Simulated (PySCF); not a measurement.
Constitutional and geometric isomers with formula C2H4BN. All species are isolated molecules in the gas phase. One relaxed conformer stands for each flexible species; it need not be the lowest. Strings in code marks are SMILES.

The T1 excitation (TDA) from two functionals at the same geometries (CAM-B3LYP-D3(BJ)/def2-TZVP), both in PySCF: PBE-D3(BJ)/def2-TZVP and CAM-B3LYP-D3(BJ)/def2-TZVP. Excitations are Tamm–Dancoff values on a coarser integration grid. The basis has no diffuse functions, so Rydberg states are missing or too high.

```json
[
 {"species": "`C(=NB)=C`", "PBE-D3(BJ)/def2-TZVP (eV)": "3.30", "CAM-B3LYP-D3(BJ)/def2-TZVP (eV)": "3.74"},
 {"species": "`[H]/N=C\\C=B`", "PBE-D3(BJ)/def2-TZVP (eV)": "2.44", "CAM-B3LYP-D3(BJ)/def2-TZVP (eV)": "2.62"},
 {"species": "`C(#N)BC`", "PBE-D3(BJ)/def2-TZVP (eV)": "4.16", "CAM-B3LYP-D3(BJ)/def2-TZVP (eV)": "4.64"},
 {"species": "`NC1BC=1`", "PBE-D3(BJ)/def2-TZVP (eV)": "5.09", "CAM-B3LYP-D3(BJ)/def2-TZVP (eV)": "5.36"},
 {"species": "`N=C=BC`", "PBE-D3(BJ)/def2-TZVP (eV)": "0.11", "CAM-B3LYP-D3(BJ)/def2-TZVP (eV)": "0.15"},
 {"species": "`C=CB=N`", "PBE-D3(BJ)/def2-TZVP (eV)": "3.90", "CAM-B3LYP-D3(BJ)/def2-TZVP (eV)": "4.01"},
 {"species": "`BC#CN`", "PBE-D3(BJ)/def2-TZVP (eV)": "3.44", "CAM-B3LYP-D3(BJ)/def2-TZVP (eV)": "3.74"},
 {"species": "`[H]/B=C/N=C`", "PBE-D3(BJ)/def2-TZVP (eV)": "2.11", "CAM-B3LYP-D3(BJ)/def2-TZVP (eV)": "2.27"},
 {"species": "`C(NB)#C`", "PBE-D3(BJ)/def2-TZVP (eV)": "4.06", "CAM-B3LYP-D3(BJ)/def2-TZVP (eV)": "4.80"},
 {"species": "`B=NC=C`", "PBE-D3(BJ)/def2-TZVP (eV)": "3.60", "CAM-B3LYP-D3(BJ)/def2-TZVP (eV)": "3.71"}
]
```

Over these rows, drawn at random from the members with no instability flagged (it was tested for open shells, ions and some series alone), PBE minus CAM-B3LYP-D3(BJ): mean -0.28 eV, from -0.75 eV to -0.03 eV.
